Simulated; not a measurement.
Values are calculated unless marked as measured or tabulated.
The scandium ion Sc+, 20 electrons, occupied as [Ne] 3s2 3p5.5 3d1 4s1 5s0.5 (fractional occupations, a model configuration).

Level of theory: scalar-relativistic Kohn-Sham, OLYP, spin-polarised, spherical densities, finite nucleus; open shells are filled with parallel spins first; Fermi nuclear charge, rms radius 3.5459 fm (a radial shooting solver on a logarithmic mesh with Libxc functionals).

Energy parts (eV):
total: -20773.846
kinetic: 20933.450
electron-nucleus: -49106.677
Hartree: 8456.848
exchange-correlation: -1057.467

Orbitals (lengths in bohr, moments of r in powers of bohr; r(max) is where P^2 peaks):
| orbital | occ. | eigenvalue (eV) | <1/r> | r(max) |
|---|---|---|---|---|
| 1s up | 1 | -4411.323 | 20.77 | 0.04781 |
| 1s down | 1 | -4411.106 | 20.77 | 0.04781 |
| 2s up | 1 | -489.2726 | 4.303 | 0.2834 |
| 2s down | 1 | -488.8177 | 4.306 | 0.2834 |
| 2p up | 3 | -403.2933 | 4.204 | 0.2323 |
| 2p down | 3 | -402.8115 | 4.206 | 0.2323 |
| 3s up | 1 | -68.5826 | 1.318 | 0.9225 |
| 3s down | 1 | -66.6581 | 1.313 | 0.9242 |
| 3p up | 3 | -46.8634 | 1.193 | 0.9610 |
| 3p down | 2.5 | -44.9834 | 1.187 | 0.9637 |
| 3d up | 1 | -15.1353 | 0.8763 | 1.043 |
| 3d down | 0 | -13.5410 | 0.8531 | 1.056 |
| 4s up | 1 | -12.1389 | 0.4247 | 2.745 |
| 5s up | 0.5 | -4.1681 | 0.1689 | 7.071 |

The highest occupied level is 5s up at -4.168 eV. The configuration is held as typed, so some empty levels lie below it. Summed over all electrons, <r^2> = 56.52 bohr^2, which gives a Langevin (diamagnetic) susceptibility term of -44.8 x 10^-6 cm^3/mol. The spin density at the nucleus is 4.883 e/bohr^3 (1s -0.161, 2s -0.312, 3s 0.383, 4s 4.588, 5s 0.385). The density falls to 0.001 e/bohr^3 at r = 4.08 bohr. The electron density at the nucleus is 7292 e/bohr^3 (large components only).

The calculation behind this took 0.23 s on one thread (processor not recorded).
